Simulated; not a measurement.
CH7ClOSi2 (`C[Si](O)([SiH3])Cl`). Charge 0, multiplicity 1.

```xyz
12

C     0.668    1.112   -1.164
Si    0.338    0.197    0.420
O     1.619   -0.718    0.889
Si   -1.507   -1.239    0.355
Cl   -0.032    1.641    1.865
H    -0.203    1.706   -1.453
H     1.516    1.791   -1.048
H     0.893    0.409   -1.970
H     2.443   -0.275    1.098
H    -1.297   -2.312   -0.654
H    -2.714   -0.458   -0.028
H    -1.724   -1.854    1.690
```

(1) List the harmonic frequencies (cm⁻¹, unscaled) at PBE0-D4/def2-TZVP. (An estimate is asked.)

(2) Is this a minimum?

(3) Give the ideal-gas thermochemistry at 298.15 K and 1 bar (rigid rotor, harmonic oscillator; point group C1, symmetry number 1).

(4) Rotational constants (cm⁻¹)?

Results:

(1) The calculation gave: 92, 106, 131, 165, 181, 202, 239, 284, 413, 498, 507, 536, 714, 764, 787, 834, 872, 929, 936, 942, 1275, 1441, 1444, 2215, 2225, 2237, 3047, 3133, 3141, 3903.

(2) Yes, all 30 modes are real.

(3) Zero-point energy 204.5 kJ/mol; H(298) − E = 231.2 kJ/mol; entropy 389.9 J/(mol·K), of which translation 169.2, rotation 118.5, vibration 102.2; G(298) − E = 114.9 kJ/mol. Modes under 100 cm⁻¹ are hindered rotations or soft bends, so the harmonic entropy is rough.

(4) 0.08458, 0.05703, 0.04851.

Wall times of runs on this molecule (12 atoms): PBE0-D4/def2-TZVP relaxation, 51 s; PBE0-D4/def2-TZVP vibrational analysis, 3.6 min. They ran on 4 threads of Arm Neoverse V1. The hosts were shared, so the times are rough. The program was a development build.
